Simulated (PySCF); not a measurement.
PySCF input for C₃H₅ClGeO, SMILES [C]([GeH2][CH]=O)(=C)Cl, ωB97X/def2-TZVP. The structure is a stationary point at B3LYP-D3(BJ)/def2-SVP. The structure was generated by enumeration, and PubChem lists no compound with its InChIKey, so it may never have been made. The values are those of a single conformer.

```python
import numpy as np
from pyscf import gto, scf, dft, lo
from pyscf.data import radii
from pyscf.prop.polarizability import rks as pol

mol = gto.M(
    atom='''
    C    -2.40663099   -0.28443931   -0.61901464
    C    -1.30499332   -0.02930284    0.09087820
    Cl   -1.34679399    1.12946001    1.42347574
    Ge    0.48123339   -0.77495933   -0.21036036
    C     1.73993231    0.77065266   -0.51564963
    O     2.77883543    0.64049046   -1.10886064
    H    -3.36497575    0.19711617   -0.40321853
    H    -2.36735808   -0.99866305   -1.44625179
    H     0.46782731   -1.70122313   -1.43934522
    H     0.93285963   -1.53286049    1.05286530
    H     1.42714487    1.76812210   -0.09800434
    ''',
    basis='def2-TZVP',
    charge=0,
    spin=0,
    max_memory=1600,
    verbose=4,
)
mf = dft.RKS(mol, xc='wb97x').density_fit(auxbasis='def2-universal-jkfit')
mf.grids.level = 3
mf.conv_tol = 1e-10
mf.max_cycle = 100
mf.kernel()
mf.analyze()

# [left out here: the lines that compute and print the populations, bond orders and multipoles]
```

Output:

```
PySCF version 2.14.0

[INPUT] verbose = 4
[INPUT] num. atoms = 11
[INPUT] num. electrons = 80
[INPUT] charge = 0
[INPUT] spin (= nelec alpha-beta = 2S) = 0
[INPUT] symmetry False subgroup None
[INPUT] Mole.unit = angstrom
[INPUT] Symbol           X                Y                Z      unit          X                Y                Z       unit  Magmom
[INPUT]  1 C     -2.406630990000  -0.284439310000  -0.619014640000 AA   -4.547873453991  -0.537512394960  -1.169768136696 Bohr   0.0
[INPUT]  2 C     -1.304993320000  -0.029302840000   0.090878200000 AA   -2.466079969187  -0.055374342272   0.171734908693 Bohr   0.0
[INPUT]  3 Cl    -1.346793990000   1.129460010000   1.423475740000 AA   -2.545071787310   2.134370087549   2.689979293563 Bohr   0.0
[INPUT]  4 Ge     0.481233390000  -0.774959330000  -0.210360360000 AA    0.909399309096  -1.464460891376  -0.397523467865 Bohr   0.0
[INPUT]  5 C      1.739932310000   0.770652660000  -0.515649630000 AA    3.287995541182   1.456322464568  -0.974436576933 Bohr   0.0
[INPUT]  6 O      2.778835430000   0.640490460000  -1.108860640000 AA    5.251237907938   1.210351554797  -2.095442919910 Bohr   0.0
[INPUT]  7 H     -3.364975750000   0.197116170000  -0.403218530000 AA   -6.358882583303   0.372495576023  -0.761972590050 Bohr   0.0
[INPUT]  8 H     -2.367358080000  -0.998663050000  -1.446251790000 AA   -4.473658409976  -1.887199655223  -2.733019790262 Bohr   0.0
[INPUT]  9 H      0.467827310000  -1.701223130000  -1.439345220000 AA    0.884065489492  -3.214845792475  -2.719968264502 Bohr   0.0
[INPUT] 10 H      0.932859630000  -1.532860490000   1.052865300000 AA    1.762849213363  -2.896686513267   1.989627063058 Bohr   0.0
[INPUT] 11 H      1.427144870000   1.768122100000  -0.098004340000 AA    2.696912944378   3.341266523791  -0.185201361619 Bohr   0.0

nuclear repulsion = 492.68195809591
number of shells = 93
number of NR pGTOs = 387
number of NR cGTOs = 239
basis = def2-TZVP
ecp = {}


******** <class 'pyscf.df.df_jk.DFRKS'> ********
method = DFRKS
initial guess = minao
damping factor = 0
level_shift factor = 0
DIIS = <class 'pyscf.scf.diis.CDIIS'>
diis_start_cycle = 1
diis_space = 8
diis_damp = 0
SCF conv_tol = 1e-10
SCF conv_tol_grad = None
SCF max_cycles = 100
direct_scf = False
XC library pyscf.dft.libxc version 7.1.2
    S. Lehtola, C. Steigemann, M. J. T. Oliveira, and M. A. L. Marques,  SoftwareX 7, 1–5 (2018)
XC functionals = wb97x
    J.-D. Chai and M. Head-Gordon,  J. Chem. Phys. 128, 084106 (2008)
radial grids:
    Treutler-Ahlrichs [JCP 102, 346 (1995); DOI:10.1063/1.469408] (M4) radial grids

becke partition: Becke, JCP 88, 2547 (1988); DOI:10.1063/1.454033
pruning grids: <function nwchem_prune>
grids dens level: 3
symmetrized grids: False
atomic radii adjust function: <function treutler_atomic_radii_adjust>
small_rho_cutoff = 0
Set gradient conv threshold to 1e-05
Initial guess from minao.
tot grids = 145000
******** <class 'pyscf.df.df.DF'> ********
auxbasis = def2-universal-jkfit
Create RSH-DF object <pyscf.df.df.DF object> for omega=0.3
******** <class 'pyscf.df.df.DF'> ********
auxbasis = auxmol.basis = def2-universal-jkfit
init E= -2729.68669239184
  HOMO = -0.260602077151927  LUMO = -0.0823835567842082  gap/eV = 4.84957
cycle= 1 E= -2729.59003444311  delta_E= 0.0967  |g|= 1.04  |ddm|= 2.67
  HOMO = -0.23867219287056  LUMO = -0.00386204723516115  gap/eV = 6.38951
cycle= 2 E= -2729.4211930168  delta_E= 0.169  |g|= 1.49  |ddm|= 1.39
  HOMO = -0.349387707009746  LUMO = 0.00793882838017279  gap/eV = 9.72335
cycle= 3 E= -2729.77424208402  delta_E= -0.353  |g|= 0.133  |ddm|= 0.894
  HOMO = -0.339496094618716  LUMO = 0.0199028568359461  gap/eV = 9.77974
cycle= 4 E= -2729.7765060186  delta_E= -0.00226  |g|= 0.07  |ddm|= 0.114
  HOMO = -0.343356263729774  LUMO = 0.022721953549551  gap/eV = 9.96150
cycle= 5 E= -2729.77722220377  delta_E= -0.000716  |g|= 0.0101  |ddm|= 0.0562
  HOMO = -0.344147853922185  LUMO = 0.0226952638783064  gap/eV = 9.98231
cycle= 6 E= -2729.7772705672  delta_E= -4.84e-05  |g|= 0.00408  |ddm|= 0.022
  HOMO = -0.344184276173648  LUMO = 0.0228642811960489  gap/eV = 9.98790
cycle= 7 E= -2729.77727733543  delta_E= -6.77e-06  |g|= 0.00169  |ddm|= 0.00711
  HOMO = -0.34423613973034  LUMO = 0.0228422168892356  gap/eV = 9.98871
cycle= 8 E= -2729.7772784765  delta_E= -1.14e-06  |g|= 0.000666  |ddm|= 0.00316
  HOMO = -0.344283209877097  LUMO = 0.0228192182244385  gap/eV = 9.98937
cycle= 9 E= -2729.77727862329  delta_E= -1.47e-07  |g|= 0.000208  |ddm|= 0.00102
  HOMO = -0.34427279545794  LUMO = 0.0228479547729732  gap/eV = 9.98986
cycle= 10 E= -2729.77727863864  delta_E= -1.54e-08  |g|= 5.45e-05  |ddm|= 0.00039
  HOMO = -0.344277672943248  LUMO = 0.0228451307186839  gap/eV = 9.98992
cycle= 11 E= -2729.77727863971  delta_E= -1.06e-09  |g|= 2.04e-05  |ddm|= 9.95e-05
  HOMO = -0.344277398938497  LUMO = 0.0228441502825414  gap/eV = 9.98989
cycle= 12 E= -2729.77727863986  delta_E= -1.52e-10  |g|= 9.6e-06  |ddm|= 3.67e-05
[...]
pop of  2 Cl 3py          1.65282
pop of  2 Cl 3pz          1.56288
pop of  2 Cl 4px          0.00289
pop of  2 Cl 4py          0.00270
pop of  2 Cl 4pz          0.00322
pop of  2 Cl 5px          0.00012
pop of  2 Cl 5py          0.00017
pop of  2 Cl 5pz          0.00019
pop of  2 Cl 6px          0.00018
pop of  2 Cl 6py          0.00005
pop of  2 Cl 6pz          0.00006
pop of  2 Cl 3dxy         0.00103
pop of  2 Cl 3dyz         0.00762
pop of  2 Cl 3dz^2        0.00408
pop of  2 Cl 3dxz         0.00132
pop of  2 Cl 3dx2-y2      0.00221
pop of  2 Cl 4dxy         0.00015
pop of  2 Cl 4dyz         0.00003
pop of  2 Cl 4dz^2        0.00007
pop of  2 Cl 4dxz         0.00020
pop of  2 Cl 4dx2-y2      0.00007
pop of  2 Cl 4f-3         0.00005
pop of  2 Cl 4f-2         0.00014
pop of  2 Cl 4f-1         0.00037
pop of  2 Cl 4f+0         0.00014
pop of  2 Cl 4f+1         0.00005
pop of  2 Cl 4f+2         0.00025
pop of  2 Cl 4f+3         0.00003
pop of  3 Ge 1s           1.99998
pop of  3 Ge 2s           1.99968
pop of  3 Ge 3s           1.99901
pop of  3 Ge 4s           1.12425
pop of  3 Ge 5s           0.00311
pop of  3 Ge 6s           0.00110
pop of  3 Ge 2px          1.99995
pop of  3 Ge 2py          1.99995
pop of  3 Ge 2pz          1.99995
pop of  3 Ge 3px          1.99978
pop of  3 Ge 3py          1.99980
pop of  3 Ge 3pz          1.99982
pop of  3 Ge 4px          0.68174
pop of  3 Ge 4py          0.78824
pop of  3 Ge 4pz          0.86658
pop of  3 Ge 5px          0.00910
pop of  3 Ge 5py          0.00775
pop of  3 Ge 5pz          0.00808
pop of  3 Ge 6px          0.00022
pop of  3 Ge 6py          0.00016
pop of  3 Ge 6pz          0.00017
pop of  3 Ge 3dxy         1.99905
pop of  3 Ge 3dyz         1.99883
pop of  3 Ge 3dz^2        1.99908
pop of  3 Ge 3dxz         1.99926
pop of  3 Ge 3dx2-y2      1.99917
pop of  3 Ge 4dxy         0.00419
pop of  3 Ge 4dyz         0.00416
pop of  3 Ge 4dz^2        0.00342
pop of  3 Ge 4dxz         0.00152
pop of  3 Ge 4dx2-y2      0.00189
pop of  3 Ge 5dxy         0.00137
pop of  3 Ge 5dyz         0.00112
pop of  3 Ge 5dz^2        0.00117
pop of  3 Ge 5dxz         0.00086
pop of  3 Ge 5dx2-y2      0.00089
pop of  3 Ge 6dxy         0.00041
pop of  3 Ge 6dyz         0.00063
pop of  3 Ge 6dz^2        0.00033
pop of  3 Ge 6dxz         0.00063
pop of  3 Ge 6dx2-y2      0.00091
pop of  3 Ge 4f-3         0.00043
pop of  3 Ge 4f-2         0.00026
pop of  3 Ge 4f-1         0.00087
pop of  3 Ge 4f+0         0.00010
pop of  3 Ge 4f+1         0.00019
pop of  3 Ge 4f+2         0.00025
pop of  3 Ge 4f+3         0.00037
pop of  4 C 1s            1.99992
pop of  4 C 2s            1.06432
pop of  4 C 3s            0.00761
pop of  4 C 4s            0.00176
pop of  4 C 5s            0.00028
pop of  4 C 2px           0.89351
pop of  4 C 2py           1.10665
pop of  4 C 2pz           0.76935
pop of  4 C 3px           0.01093
pop of  4 C 3py           0.00382
pop of  4 C 3pz           0.00450
pop of  4 C 4px           0.00162
pop of  4 C 4py           0.00078
pop of  4 C 4pz           0.00062
pop of  4 C 3dxy          0.00546
pop of  4 C 3dyz          0.00170
pop of  4 C 3dz^2         0.00243
pop of  4 C 3dxz          0.00194
pop of  4 C 3dx2-y2       0.00192
pop of  4 C 4dxy          0.00048
pop of  4 C 4dyz          0.00015
pop of  4 C 4dz^2         0.00022
pop of  4 C 4dxz          0.00024
pop of  4 C 4dx2-y2       0.00042
pop of  4 C 4f-3          0.00023
pop of  4 C 4f-2          0.00045
pop of  4 C 4f-1          0.00008
pop of  4 C 4f+0          0.00043
pop of  4 C 4f+1          0.00040
pop of  4 C 4f+2          0.00078
pop of  4 C 4f+3          0.00063
pop of  5 O 1s            1.99996
pop of  5 O 2s            1.67585
pop of  5 O 3s            0.00890
pop of  5 O 4s            0.00049
pop of  5 O 5s            0.00005
pop of  5 O 2px           1.46632
pop of  5 O 2py           1.82948
pop of  5 O 2pz           1.34688
pop of  5 O 3px           0.00178
pop of  5 O 3py           0.00789
pop of  5 O 3pz           0.00128
pop of  5 O 4px           0.00006
pop of  5 O 4py           0.00029
pop of  5 O 4pz           0.00003
pop of  5 O 3dxy          0.00208
pop of  5 O 3dyz          0.00065
pop of  5 O 3dz^2         0.00211
pop of  5 O 3dxz          0.00615
pop of  5 O 3dx2-y2       0.00454
pop of  5 O 4dxy          0.00009
pop of  5 O 4dyz          0.00003
pop of  5 O 4dz^2         0.00005
pop of  5 O 4dxz          0.00038
pop of  5 O 4dx2-y2       0.00026
pop of  5 O 4f-3          0.00014
pop of  5 O 4f-2          0.00008
pop of  5 O 4f-1          0.00001
pop of  5 O 4f+0          0.00012
pop of  5 O 4f+1          0.00013
pop of  5 O 4f+2          0.00039
pop of  5 O 4f+3          0.00026
pop of  6 H 1s            0.85517
pop of  6 H 2s            0.00579
pop of  6 H 3s            0.00271
pop of  6 H 2px           0.00070
pop of  6 H 2py           0.00026
pop of  6 H 2pz           0.00012
pop of  7 H 1s            0.85797
pop of  7 H 2s            0.00496
pop of  7 H 3s            0.00253
pop of  7 H 2px           0.00005
pop of  7 H 2py           0.00050
pop of  7 H 2pz           0.00063
pop of  8 H 1s            1.04958
pop of  8 H 2s            0.00327
pop of  8 H 3s            0.00035
pop of  8 H 2px           0.00005
pop of  8 H 2py           0.00097
pop of  8 H 2pz           0.00173
pop of  9 H 1s            1.04621
pop of  9 H 2s            0.00346
pop of  9 H 3s            0.00037
pop of  9 H 2px           0.00027
pop of  9 H 2py           0.00066
pop of  9 H 2pz           0.00185
pop of  10 H 1s           0.90997
pop of  10 H 2s           0.00565
pop of  10 H 3s           0.00301
pop of  10 H 2px          0.00016
pop of  10 H 2py          0.00128
pop of  10 H 2pz          0.00017
 [note: PySCF takes these on meta-Lowdin orbitals]
 ** Mulliken atomic charges  **
charge of    0C =     -0.23896
charge of    1C =     -0.16863
charge of    2Cl =     -0.08184
charge of    3Ge =      0.49019
charge of    4C =      0.11635
charge of    5O =     -0.35672
charge of    6H =      0.13526
charge of    7H =      0.13336
charge of    8H =     -0.05596
charge of    9H =     -0.05281
charge of   10H =      0.07976
Dipole moment(X, Y, Z, Debye): -2.23799, -0.81807, -0.12451
Mulliken charges [-0.3034 -0.0739 -0.0974  0.2151  0.0474 -0.2656  0.1568  0.1469  0.0341
  0.0385  0.1016] spin [0. 0. 0. 0. 0. 0. 0. 0. 0. 0. 0.]
lowdin charges [-0.2217 -0.6048  0.3486  0.4946 -0.423   0.1156  0.1294  0.1339 -0.0372
 -0.0389  0.1033] spin [0. 0. 0. 0. 0. 0. 0. 0. 0. 0. 0.]
meta_lowdin charges [-0.239  -0.1686 -0.0818  0.4902  0.1164 -0.3567  0.1353  0.1334 -0.056
 -0.0528  0.0798] spin [0. 0. 0. 0. 0. 0. 0. 0. 0. 0. 0.]
IAO charges [-0.2947 -0.2362 -0.058   0.6231  0.0627 -0.3617  0.1656  0.1616 -0.0843
 -0.0811  0.103 ] spin [0. 0. 0. 0. 0. 0. 0. 0. 0. 0. 0.]
bond order C1-C2: Mayer 1.881, Wiberg (Lowdin) 2.206
bond order C1-Cl3: Mayer 0.065, Wiberg (Lowdin) 0.222
bond order C2-Cl3: Mayer 1.035, Wiberg (Lowdin) 1.610
bond order C1-Ge4: Mayer 0.046, Wiberg (Lowdin) 0.216
bond order C2-Ge4: Mayer 0.824, Wiberg (Lowdin) 1.041
bond order Cl3-Ge4: Mayer 0.057, Wiberg (Lowdin) 0.156
bond order Ge4-C5: Mayer 0.885, Wiberg (Lowdin) 1.043
bond order Ge4-O6: Mayer 0.043, Wiberg (Lowdin) 0.178
bond order C5-O6: Mayer 2.037, Wiberg (Lowdin) 2.849
bond order C1-H7: Mayer 0.963, Wiberg (Lowdin) 0.885
bond order C2-H7: Mayer -0.008, Wiberg (Lowdin) 0.119
bond order C1-H8: Mayer 0.960, Wiberg (Lowdin) 0.877
bond order C2-H8: Mayer -0.011, Wiberg (Lowdin) 0.123
bond order Ge4-H9: Mayer 0.957, Wiberg (Lowdin) 0.915
bond order Ge4-H10: Mayer 0.959, Wiberg (Lowdin) 0.915
bond order C5-H11: Mayer 0.907, Wiberg (Lowdin) 0.900
dipole / D [-2.238  -0.8181 -0.1245] traceless quadrupole (Buckingham) / D A [[-4.6658 -0.2314  9.8636]
 [-0.2314  4.0834  1.926 ]
 [ 9.8636  1.926   0.5823]]
ESP charges [-0.3787 -0.0178 -0.0944  0.1713  0.347  -0.3941  0.1977  0.1902 -0.0144
 -0.0243  0.0176]
Isotropic polarizability 80.360974003
Polarizability anisotropy 20.4033507088
```

The calculation finished and met its thresholds.

Cost: roughly 2.6 core-minutes.
